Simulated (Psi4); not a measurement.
The Psi4 input:
```
memory 2 GB

molecule {
0 1
C     1.11923740   -0.03272439   -0.00697492
N     0.42204774    1.12248960    0.01417623
C    -0.82487582    0.72748791    0.01555713
N    -0.87641108   -0.61852814   -0.00407798
N     0.36888823   -1.10715438   -0.01853564
H     2.18839575   -0.06992044   -0.01372567
H    -1.68578985    1.36316596    0.02996358
H    -1.67044963   -1.23947616   -0.00866946
}

set {
  basis 3-21g
  reference uks
}

energy('b3lyp')
print_variables()
```

### Question
Predict the dipole moment from B3LYP/3-21G run with Psi4 1.11.

### Answer
2.99 D

### Question
What is the computed nuclear repulsion energy (B3LYP/3-21G)?

### Answer
166.7717 Eh

### Question
What is the computed number of basis functions (B3LYP/3-21G)?

### Answer
51

### Question
Estimate the total energy that B3LYP/3-21G returns for this input.

### Answer
-240.8806 Eh
